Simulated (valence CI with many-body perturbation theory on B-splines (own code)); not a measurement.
# Fm XCVI: what the settings do

Computed by valence CI with perturbative core correlation (CI+MBPT): three valence electrons over a frozen Dirac-Fock core [He], radial functions for each j: 6 s, 6 p, 5 d, 3 f, 1 g, with the one-electron correlation potential Σ1 (screened to all orders), the two-electron term Σ2, the three-electron term Σ3, Breit, model QED; selected single and double excitations, second order for the rest, scaled by the run's own slope (own B-spline code, finite nucleus).

The last digits are not significant, and no measured levels were compared; by estimate large intervals hold to a few tenths of a per cent, small ones and those within an open d or f shell to about a per cent.

The reference run has the lowest level (2s^2 2p1/2) J=1/2 and an ionisation energy of 39100.8 eV. Its largest variational space holds 3115 state functions.

Levels are named by their leading jj configuration (3d3/2^4 stands for four electrons in 3d with j = 3/2), which in mixed levels can hold well under half, so a name can repeat and another be missing. Letters in brackets count levels of one name in rising energy.

Changed runs:
A. scale of Σ1 1 → 0
B. orbitals per symmetry with explicit Σ2 and valence Breit (the others get mean screening factors) 5 → 3; averaging of valence orbitals over low configurations on → off
C. size limit of the variational space 10000 → 3000; second order for the rest on → off
D. Davidson tolerance 2e-05 → 0.03 (bad on purpose)

Excitation energies of the reference run in × 10³ cm⁻¹, and shifts in cm⁻¹:

```
                     Level  Reference      A      B     C  D
        (2s 2p1/2^2) J=1/2     3796.9  +5394  +1216  +0.1  0
        (2s^2 2p3/2) J=3/2      50111  -4948   -933     0  0
(2s 2p1/2 2p3/2) J=3/2 [a]      52775   +388   -589     0  0
    (2s 2p1/2 2p3/2) J=5/2      53109   +400  -2136  +0.1  0
(2s 2p1/2 2p3/2) J=3/2 [b]      54093   +393  -1022  +0.1  0
    (2s 2p1/2 2p3/2) J=1/2      54113   +395   -919  +0.2  0
     (2p1/2^2 2p3/2) J=3/2      57943  +5687  +1088  +0.4  0
        (2s 2p3/2^2) J=5/2     103058  -4662  -2006     0  0
        (2s 2p3/2^2) J=1/2     104433  -4674   -373     0  0
        (2s 2p3/2^2) J=3/2     104442  -4666  -1325  +0.1  0
     (2p1/2 2p3/2^2) J=3/2     107393   +782   -963  +0.1  0
     (2p1/2 2p3/2^2) J=5/2     107533   +786  -1733  +0.3  0
    Ionisation energy (eV)    39100.8   -0.9  -0.21     0  0
```

No effect on these energies: D.

Time and hardware: 5 timed runs behind this needed 4.2 to 7.2 s of wall time each (median 6.3 s), on one thread of Arm Neoverse N1. The hosts were shared with other jobs.
